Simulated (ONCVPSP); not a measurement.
What one change does to a pseudopotential (neptunium, ONCV)

- Element: Np
- Generator: ONCVPSP 4.0.1
- Type: optimised norm-conserving Vanderbilt (ONCV)
- Functional: PBE
- Relativity: scalar-relativistic
- Frozen core: [Xe] 4f14 5d10
- Valence charge: 15
- Reference configuration: 5f4 6s2 6p6 6d1 7s2
- Partial waves: 6s+7s: rc 2.60 bohr, ncon 4, nbas 8, qcut 3.6 1/bohr, 2 projectors; 6p: rc 1.85 bohr, ncon 5, nbas 9, qcut 4.1 1/bohr, 2 projectors, debl 1.7 Ha; 6d: rc 2.70 bohr, ncon 3, nbas 6, qcut 3.3 1/bohr, 2 projectors, debl 1.3 Ha; 5f: rc 1.95 bohr, ncon 4, nbas 8, qcut 8.8 1/bohr, 2 projectors, debl 1.5 Ha
- Local potential: polynomial inside 1.50 bohr (lpopt 5, dvloc0 0 Ha)
- Core correction: polynomial model core, fcfact 0.25

Change: p: qcut 6.

Cutoffs: the cutoffs (Ha) at which the residual kinetic energy of the hardest occupied pseudo-wave falls to 1 and 0.1 mHa per electron; they do not see the model core or the augmentation charge, which bear on the density cutoff. Errors are all-electron minus pseudo energies relative to the spin-unpolarised reference configuration.

Question: Predict the effect on cutoff, ghosts and configuration errors.

Answer: The potential gets softer (59 Ha and 74 Ha → 31 Ha and 34 Ha); both files keep a bound ghost (s); of the 3 tests that both files solve, the error grows in 1 and shrinks in 0 by more than 15 % and 0.3 meV (median size 5.7 → 5.7 meV).

| quantity | base | changed |
| --- | --- | --- |
| cutoff, loose | 59 Ha | 31 Ha |
| cutoff, tight | 74 Ha | 34 Ha |
| loose cutoff by channel | s 4.7 Ha, p 59 Ha, d 4.8 Ha, f 31 Ha | s 4.7 Ha, p 15 Ha, d 4.8 Ha, f 31 Ha |
| bound ghosts | s | s |
| GHOST(+) flags under 300 eV | none | p at 102.3 eV |
| tests with a reliable result | 3 of 4 | 3 of 4 |
| error for 5f4 6s2 6p6 6d1 7s1, meV [ΔE 6.82 eV] | -5.7 | -5.7 |
| error for 5f4 6s2 6p6 6d1 7s0, meV [ΔE 19.07 eV] | -19 | -19 |
| error for 5f5 6s2 6p6 6d1 7s0, meV [ΔE 7.31 eV] | -1.5 | -4.8 |
| s: phases at 2.65 bohr within 0.05 rad from the reference energy up to (Ha; the scan ends near 5) | 3.6 | 3.6 |
| p: phases at 1.88 bohr within 0.05 rad from the reference energy up to (Ha; the scan ends near 5) | 3.3 | 3.1 |
| d: phases at 2.74 bohr within 0.05 rad from the reference energy up to (Ha; the scan ends near 5) | 4.0 | 4.0 |
| f: phases at 1.97 bohr within 0.05 rad from the reference energy up to (Ha; the scan ends near 5) | to the end of the scan | to the end of the scan |
| rms error of d²Exc/dni dnj with the model core, mHa | 1.70 | 1.71 |

 A true bound ghost makes a file unfit for plane-wave use even where its test errors are small: the radial tests pick states by their node count and pass the ghost by.

The phases are scanned on a grid, which can step over a narrow ghost, so a range of agreement may be shorter than given.

Time and hardware: of two timed runs behind this, the shorter needed 7.3 s of wall time and the longer 7.5 s, on one thread (processor not recorded).
